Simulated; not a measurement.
A set of 12 reactions (redistribution), with CCSD(T)/CBS values in kJ/mol:

```csv
reaction,ΔE
`CB[SiH2]BC` + `C[SiH2]C[SiH2]Cl` → `CB[SiH2][SiH2]Cl` + `CBC[SiH2]C`,-33.4
`[AlH2][InH][Cl]` + `Cl[SiH]1C[SiH2]N1` → `[AlH2][SiH]1C[SiH2]N1` + `[Cl][InH][Cl]`,63.2
`C[Te][GeH3]` + `[NH2][AlH][Br]` → `[GeH3][TeH]` + `[CH3][Al]([NH2])[Br]`,-39.6
`[Cl][In]([Cl])[Cl]` + `NB(O)[SeH]` → `[Cl][In]([Cl])[SeH]` + `NB(O)Cl`,-54.6
`[OH][Zr]([OH])([F])[F]` + `[SH][Al]([Cl])[Br]` → `[OH][Zr]([F])([F])[Br]` + `[OH][Al]([SH])[Cl]`,-8.8
`CC[Si](F)(F)Cl` + `BB(C)I` → `F[Si](F)(Cl)I` + `BB(C)CC`,35.6
`COB(C)F` + `F[SiH2]C[SiH2]F` → `CB(F)[SiH2]F` + `COC[SiH2]F`,296.4
`[CH3][SnH2][SeH]` + `[NH2][AlH][SiH2]S` → `[CH3][SnH2][SiH2]S` + `[NH2][AlH][SeH]`,-62.0
`OB[Si](F)(F)Cl` + `[AlH2][SiH3]` → `F[Si](F)([SiH3])Cl` + `O[BH][AlH2]`,28.2
`FB1O[SiH2]1` + `OC[SiH2]S` → `B1O[SiH2]1` + `OC(F)[SiH2]S`,181.2
`S=C[SiH2][SnH3]` + `C=CCC[SiH3]` → `[SiH3]C[SiH2]C=S` + `C=C[CH2][SnH3]`,-14.8
`[CH3][SnH]([NH2])[Cl]` + `C[SiH](S)Cl` → `[CH3][SnH2][Cl]` + `C[Si](N)(S)Cl`,-64.6
```

Computed with an electronic-structure code on PBE0-D4/def2-TZVP structures; ΔE is electronic, products minus reactants. CBS: MP2 limit from def2 TZ/QZ plus the TZ coupled-cluster correction, frozen cores. This one scheme is used for every species. Functionals use def2-TZVPP. B3LYP here is the variant with VWN-RPA as its local correlation; programs differ in this. def2 core potentials past Kr. For Br, Ge, I, In, Se, Sn, Te, Zr outer-core shells are correlated without core-valence functions, which leaves a few kJ/mol of doubt a bond. Scalar relativity is left out up to krypton. Each species was taken in one conformer, which may not be the lowest. Close contacts that the SMILES don't draw, and that count in the energies: I···B 2.66 Å in `BB(C)I`.

(1) Give the mean, mean absolute and largest difference (level minus CCSD(T)/CBS, kJ/mol) for: PBE-D4, r2SCAN-D4, B3LYP-D4, ωB97X-V, B2PLYP, r2SCAN, PBE0, HF/def2-TZVPP, CCSD(T)/def2-TZVPP, HF/def2-QZVPP, MP2/def2-QZVPP, HF/CBS(def2), MP2/CBS(def2), CCSD/CBS(def2). (Best estimate.)

The largest T1 diagnostic in the set is 0.017, for `B1O[SiH2]1` (customary mark 0.02).

CCSD(T)/CBS is a level of theory with its own doubt, and the functionals carry their triple-zeta basis error, so these figures describe this set and don't rank the functionals.

Results:

(1) The calculation gave: 
```csv
level,mean,mean absolute,largest
PBE-D4,-2.8,6.8,-24.3
r2SCAN-D4,-2.1,4.0,-8.0
B3LYP-D4,-2.4,4.0,-12.2
ωB97X-V,-2.8,4.1,-11.3
B2PLYP,-0.9,2.0,-4.7
r2SCAN,-1.9,4.0,-8.2
PBE0,-1.7,4.8,-12.0
HF/def2-TZVPP,-0.7,6.5,-19.9
CCSD(T)/def2-TZVPP,-0.6,2.0,-4.5
HF/def2-QZVPP,-0.5,6.9,-21.4
MP2/def2-QZVPP,1.2,4.1,12.8
HF/CBS(def2),-0.5,7.0,-21.6
MP2/CBS(def2),1.5,4.2,13.0
CCSD/CBS(def2),0.1,1.5,-5.7
```

Wall-clock times of runs on species here (4 to 16 atoms): PBE-D4/def2-TZVPP single point (48 runs), 0.7 to 4.2 s each on 2 to 4 threads, plus one NVIDIA H100 GPU for one of the runs; r2SCAN-D4/def2-TZVPP single point (48 runs), 1.2 to 10 s each on 2 to 4 threads, plus one NVIDIA H100 GPU for one of the runs; MP2/def2-QZVPP single point (46 runs), 3.4 to 55 s each on 2 to 4 threads, plus one NVIDIA H100 GPU for one of the runs; CCSD(T)/def2-TZVPP single point (48 runs), 5.5 s to 16 min each on 2 to 4 threads, plus one NVIDIA H100 GPU for 2 of the runs. They ran on various AMD EPYC, Arm Neoverse and Intel Xeon processors (where recorded). Some hosts and some GPUs were shared, so the times are rough. The program was a development build.
